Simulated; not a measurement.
Values are calculated unless marked as measured or tabulated.
Ionisation ladder of curium, from Cm to Cm21+. Each ion is in the ground configuration listed by NIST, and IE = E(next ion) - E(this ion). Code: a radial shooting solver on a logarithmic mesh with Libxc functionals. Model: scalar-relativistic Kohn-Sham, LDA (Slater exchange, VWN5 correlation), spin-polarised, spherical densities, finite nucleus; open shells are filled with parallel spins first (spin-orbit coupling, left out, can overturn this in heavy ions); Fermi nuclear charge, rms radius 5.8153 fm.

species       configuration  E (hartree)  IE, Delta-SCF (eV)  -e(HOMO) (eV)     HOMO  <r> HOMO (bohr)  IE, NIST (eV)       kind  error (eV)
Cm         [Rn] 5f7 6d1 7s2  -31184.3666               5.869          2.612    6d up             3.03          5.992       exp.      -0.123
Cm+            [Rn] 5f7 7s2  -31184.1509              12.127         10.479  7s down             3.51           12.4  semi-emp.      -0.273
Cm2+               [Rn] 5f8  -31183.7053              21.803         15.224  5f down             1.30           20.1  semi-emp.      +1.703
Cm3+               [Rn] 5f7  -31182.9040              40.064         32.418    5f up             1.19           37.7  semi-emp.      +2.364
Cm4+               [Rn] 5f6  -31181.4317              56.103         47.833    5f up             1.14             51     theory      +5.103
Cm5+               [Rn] 5f5  -31179.3699              73.270         64.461    5f up             1.10             69     theory      +4.170
Cm6+               [Rn] 5f4  -31176.6773              107.24         82.148    5f up             1.06             97     theory       +10.2
Cm7+           [Hg] 5f5 6p4  -31172.7364              110.74         95.801    5f up             1.07            112     theory        -1.3
Cm8+           [Hg] 5f5 6p3  -31168.6668              130.36         112.24    5f up             1.05            128     theory        +2.4
Cm9+           [Hg] 5f5 6p2  -31163.8760              138.90         128.83    5f up             1.04            144     theory        -5.1
Cm10+          [Hg] 5f4 6p2  -31158.7715              159.54         149.08    5f up             1.01            167     theory        -7.5
Cm11+          [Hg] 5f3 6p2  -31152.9084              180.93         170.11    5f up            0.985            190     theory        -9.1
Cm12+          [Hg] 5f2 6p2  -31146.2592              203.04         190.79    6p up             1.36            213     theory       -10.0
Cm13+          [Hg] 5f1 6p2  -31138.7978              217.52         209.44    6p up             1.33            235     theory       -17.5
Cm14+          [Hg] 5f1 6p1  -31130.8040              233.99         225.92    6p up             1.32            253     theory       -19.0
Cm15+              [Hg] 5f1  -31122.2051              264.59         252.66    5f up            0.919            272     theory        -7.4
Cm16+                  [Hg]  -31112.4818              317.29         308.06       6s             1.14            311     theory        +6.3
Cm17+    [Xe] 4f14 5d10 6s1  -31100.8215              337.93         328.61    6s up             1.13            332     theory        +5.9
Cm18+        [Xe] 4f14 5d10  -31088.4026              466.45         452.32       5d            0.753            460     theory        +6.4
Cm19+         [Xe] 4f14 5d9  -31071.2609              495.58         481.29  5d down            0.746            489     theory        +6.6
Cm20+         [Xe] 4f14 5d8  -31053.0487              525.05         510.62  5d down            0.739            518     theory        +7.0
Cm21+         [Xe] 4f14 5d7  -31033.7536              554.81         540.25  5d down            0.732            550     theory        +4.8

Reference values: NIST Atomic Spectra Database (exp. = measured, semi-emp. = semi-empirical, theory = theoretical value adopted there). Errors are taken from the NIST values before rounding. The ionisation energy per charge of the ion left behind rises most, in proportion, at Cm3+ ([Rn] 5f7), from 7.268 to 10.016 eV. Against the entries that are not theoretical the mean signed error is +2.6 % and the largest +8.5 %. Open shells are spherical and high-spin; term and fine-structure splittings are not resolved. Spin-orbit splitting is averaged out at the scalar-relativistic level.

Cost: 23 timed runs behind this took 0.25 to 0.33 s of wall time each (median 0.29 s), on one thread (processor not recorded).
